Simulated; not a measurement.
Reactions of BrClGeH$_{4}$Si, SMILES `[Cl][GeH2][SiH2]Br`.

Computed with an electronic-structure code on PBE0-D4/def2-TZVP structures; ΔE is electronic, products minus reactants. CCSD(T)/CBS adds triple-zeta CCSD(T) − MP2 to the extrapolated MP2 energy (def2 sets, frozen cores). This one scheme is used for every species, atoms too. DFT in def2-TZVPP. No spin–orbit coupling; open shells (•) take unrestricted orbitals. Spin–orbit coupling would lower the free atoms: a little for Cl, Si; clearly for Br, Ge. For Br, Ge, Se outer-core shells are correlated without core-valence functions, so the limit isn't a true one: a few kJ/mol of doubt a bond, and 10 to 20 or more in all where bonds break to atoms. Scalar relativity is left out up to krypton. Each species was taken in one conformer, which may not be the lowest.

```
                                                           reaction  PBE-D4 (eV)  CCSD(T)/CBS(def2) (eV)
       `[Cl][GeH2][SiH2]Br` + CH₃OH → `C[O][GeH2][Cl]` + `[SiH3]Br`         0.02                   -0.13
                     `[Cl][GeH2][SiH2]Br` → `[GeH2]` + `Cl[SiH2]Br`         1.72                    1.64
           `[Cl][GeH2][SiH2]Br` + HCl → `Cl[SiH2]Br` + `[Cl][GeH3]`        -0.72                   -0.83
                `[Cl][GeH2][SiH2]Br` → Br• + Cl• + Ge• + 4 H• + Si•        22.49                   22.80
                    `[Cl][GeH2][SiH2]Br` → `[Cl][GeH3]` + `[SiH]Br`         2.15                    2.14
`[Cl][GeH2][SiH2]Br` + `O[SiH3]` → `[SiH3]O[SiH2]Br` + `[Cl][GeH3]`        -0.85                   -1.08
              `[Cl][GeH2][SiH2]Br` + H₂ → `[Cl][GeH3]` + `[SiH3]Br`         0.08                   -0.03
               `[Cl][GeH2][SiH2]Br` + H₂ → `[SiH3][GeH2][Cl]` + HBr         0.70                    0.72
        `[Cl][GeH2][SiH2]Br` + NH₃ → `[NH2][GeH2][Cl]` + `[SiH3]Br`         0.11                   -0.01
       `[Cl][GeH2][SiH2]Br` + H₂Se → `[SeH][SiH2]Br` + `[Cl][GeH3]`        -0.44                   -0.51
```

Largest T1 diagnostic: 0.012, for `[GeH2]`.

Wall-clock times of runs on species here (2 to 9 atoms): PBE-D4/def2-TZVPP single point (18 runs), 0.1 to 5.5 s each on 2 to 4 threads; PBE0-D4/def2-TZVPP single point (18 runs), 0.05 to 6.5 s each on 2 to 4 threads; PBE0-D4/def2-TZVP relaxation (18 runs), 0.15 to 37 s each on 2 to 4 threads, plus one NVIDIA H100 GPU for one of the runs; PBE0-D4/def2-TZVP vibrational analysis (18 runs), 0.15 s to 3.4 min each on 2 to 4 threads, plus one NVIDIA H100 GPU for one of the runs. They ran on various AMD EPYC and Arm Neoverse processors (where recorded). Some hosts and some GPUs were shared, so the times are rough. The program was a development build.
